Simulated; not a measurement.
Values are calculated unless marked as measured or tabulated.
Po II, 83 electrons, occupied as [Hg] 6p3. Code: a radial shooting solver on a logarithmic mesh with Libxc functionals. Model: Dirac Kohn-Sham, PBE, spin-unpolarised, spherical densities, point nucleus; open shells fill j = l - 1/2 first.

Unscreened Slater integrals over Kohn-Sham orbitals (hartree). Large and small components are both included.

F0(6p3/2,6p3/2): 0.32912
F2(6p3/2,6p3/2): 0.17776
F0(6p3/2,6p1/2): 0.34802
G2(6p3/2,6p1/2): 0.18145
F0(6p3/2,6s1/2): 0.37144
G1(6p3/2,6s1/2): 0.21511
F0(6p3/2,5d5/2): 0.40910
F2(6p3/2,5d5/2): 0.12241
G1(6p3/2,5d5/2): 0.042506
G3(6p3/2,5d5/2): 0.037122
F0(6p1/2,6p1/2): 0.37184
F0(6p1/2,6s1/2): 0.40249
G1(6p1/2,6s1/2): 0.26729
F0(6p1/2,5d5/2): 0.45532
G3(6p1/2,5d5/2): 0.057484
F0(6s1/2,6s1/2): 0.44438
F0(6s1/2,5d5/2): 0.52623
G2(6s1/2,5d5/2): 0.10875
F0(5d5/2,5d5/2): 0.75698
F2(5d5/2,5d5/2): 0.39703
F4(5d5/2,5d5/2): 0.26618

The run behind this took 0.25 s on one thread (processor not recorded).
